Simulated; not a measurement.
`C[N]([SiH3])[GeH3]` + `C1=CN1` → `[GeH3][N]1C=C1` + `CN[SiH3]` at 700 K and 1 bar (ligand exchange at a Ge–N bond).

Computed with an electronic-structure code on PBE0-D4/def2-TZVP structures; ΔE is electronic, products minus reactants. CBS: MP2 limit from def2 TZ/QZ plus the TZ coupled-cluster correction, frozen cores. For Ge outer-core shells are correlated without core-valence functions, which leaves a few kJ/mol of doubt a bond. Scalar relativity is left out up to krypton.

```csv
species,CCSD(T)/CBS energy (Eh),H − E (kJ/mol),S (J/(mol·K))
`C[N]([SiH3])[GeH3]`,-2463.36560,332.8,504.2
`C1=CN1`,-132.46664,155.6,307.6
`[GeH3][N]1C=C1`,-2209.77329,215.9,426.3
`CN[SiH3]`,-386.04948,271.2,396.1
```

H − E and S are ideal-gas, rigid-rotor, harmonic terms from PBE0-D4/def2-TZVP, for one conformer and one mirror image of each species. 1 Eh = 2625.50 kJ/mol, R = 8.31446 J/(mol·K).

Q: By hand: ΔE, ΔH, ΔS and ΔG.

A: ΔE = (-2209.77329) + (-386.04948) − (-2463.36560) − (-132.46664) = 0.00947 Eh = 24.9 kJ/mol. Δ(H − E) = 215.9 + 271.2 − 332.8 − 155.6 = -1.3, so ΔH = 23.6 kJ/mol. ΔS = 426.3 + 396.1 − 504.2 − 307.6 = 10.6 J/(mol·K). ΔG = 23.6 − 700 × (10.6)/1000 = 16.2 kJ/mol.

Q: By hand: the equilibrium constant, and the temperature at which ΔG would vanish if ΔH and ΔS stayed fixed.

A: log₁₀ K = −ΔG/(RT ln 10) = -1.2. ΔG = 0 at ΔH/ΔS = 2226 K, though so small a ΔS makes that figure unsure.

The number of gas molecules stays the same, so ΔS is small and ΔH decides. A doubt of 5 kJ/mol in ΔE shifts log₁₀ K by 0.4 here. Other conformers and mirror images would add mixing entropy, several J/(mol·K) or more a flexible species. These are equilibria of isolated gas molecules and say nothing of rates. Largest T1 diagnostic: 0.013 (customary marks: 0.02 for closed shells, 0.045 for open ones).

Wall-clock times of runs on species here (6 to 13 atoms): PBE0-D4/def2-TZVP relaxation (4 runs), 6 s to 3 min each; PBE0-D4/def2-TZVP vibrational analysis (4 runs), 23 s to 9.5 min each. They ran on 2 to 4 threads of AMD EPYC or Arm Neoverse V2 (where recorded). Some hosts were shared, so the times are rough. The program was a development build.
